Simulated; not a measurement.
`OC(O)[SiH2][SiH3]` + `[OH][Mg][Cl]` → `[SiH3][O][Mg][Cl]` + `OC(O)[SiH3]`  (cleavage of the Si–Si bond)

Program: an electronic-structure code. Geometries: PBE0-D4/def2-TZVP. ΔE: electronic, gas phase. CBS: MP2 limit from def2 TZ/QZ plus the TZ coupled-cluster correction, frozen cores. Functionals use def2-TZVPP. B3LYP here is the variant with VWN-RPA as its local correlation; programs differ in this. For Mg outer-core shells are correlated without core-valence functions, which leaves a few kJ/mol of doubt a bond. Each species was taken in one conformer, which may not be the lowest.

```json
{"level": "PBE-D4", "ΔE (kcal/mol)": "-21.8", "difference from CCSD(T)/CBS": "6.7"}
{"level": "PBE0-D4", "ΔE (kcal/mol)": "-23.8", "difference from CCSD(T)/CBS": "4.7"}
{"level": "B3LYP-D4", "ΔE (kcal/mol)": "-27.5", "difference from CCSD(T)/CBS": "1.0"}
{"level": "ωB97X-V", "ΔE (kcal/mol)": "-27.2", "difference from CCSD(T)/CBS": "1.3"}
{"level": "ωB97M-V", "ΔE (kcal/mol)": "-28.2", "difference from CCSD(T)/CBS": "0.3"}
{"level": "B2PLYP", "ΔE (kcal/mol)": "-29.6", "difference from CCSD(T)/CBS": "-1.1"}
{"level": "r2SCAN", "ΔE (kcal/mol)": "-26.7", "difference from CCSD(T)/CBS": "1.8"}
{"level": "PBE0", "ΔE (kcal/mol)": "-24.5", "difference from CCSD(T)/CBS": "4.0"}
{"level": "B3LYP", "ΔE (kcal/mol)": "-28.7", "difference from CCSD(T)/CBS": "-0.2"}
{"level": "MP2/def2-TZVPP", "ΔE (kcal/mol)": "-29.9", "difference from CCSD(T)/CBS": "-1.4"}
{"level": "SCS-MP2/def2-TZVPP", "ΔE (kcal/mol)": "-31.3", "difference from CCSD(T)/CBS": "-2.8"}
{"level": "CCSD/def2-TZVPP", "ΔE (kcal/mol)": "-29.3", "difference from CCSD(T)/CBS": "-0.8"}
{"level": "CCSD(T)/def2-TZVPP", "ΔE (kcal/mol)": "-28.5", "difference from CCSD(T)/CBS": "0.0"}
{"level": "SCS-MP2/def2-QZVPP", "ΔE (kcal/mol)": "-31.5", "difference from CCSD(T)/CBS": "-3.0"}
{"level": "MP2/CBS(def2)", "ΔE (kcal/mol)": "-29.8", "difference from CCSD(T)/CBS": "-1.3"}
{"level": "CCSD/CBS(def2)", "ΔE (kcal/mol)": "-29.3", "difference from CCSD(T)/CBS": "-0.8"}
{"level": "CCSD(T)/CBS", "ΔE (kcal/mol)": "-28.5", "difference from CCSD(T)/CBS": "0"}
```

Largest T1 diagnostic among the species: 0.013.

In def2-TZVPP, CCSD(T) changes the Hartree–Fock value by +6.6 kcal/mol (the triples alone add +0.8 kcal/mol) and MP2 changes it by +5.2 kcal/mol. From PBE to PBE0 (25 % exact exchange), in def2-TZVPP and without D4, ΔE moves by −1.9 kcal/mol. The D4 term adds +1.2 kcal/mol with B3LYP and +0.7 kcal/mol with PBE0; it sums over pairs of atoms, weighted by their polarisabilities, and B3LYP, whose exchange is more repulsive, gets the larger term.

CCSD(T)/CBS has its own doubt, a few kJ/mol and more with outer-core shells, so smaller differences from it don't rank the levels.

Wall-clock times of runs on species here (4 to 13 atoms): PBE-D4/def2-TZVPP single point (4 runs), 0.6 to 4.2 s each on 2 to 4 threads; B3LYP-D4/def2-TZVPP single point (4 runs), 0.85 to 7.5 s each on 2 to 4 threads; B97M-V/def2-TZVPP single point (3 runs), 2.3 to 18 s each on 2 to 4 threads; CCSD(T)/def2-QZVPP single point, 20 s on 4 threads; PBE0-D4/def2-TZVP relaxation (4 runs), 11 to 71 s each on 2 to 4 threads; PBE0-D4/def2-TZVP vibrational analysis (3 runs), 8.5 s to 2.6 min each on 2 to 4 threads. The processor was Arm Neoverse V1 (where recorded). Some hosts were shared, and the program was a development build.
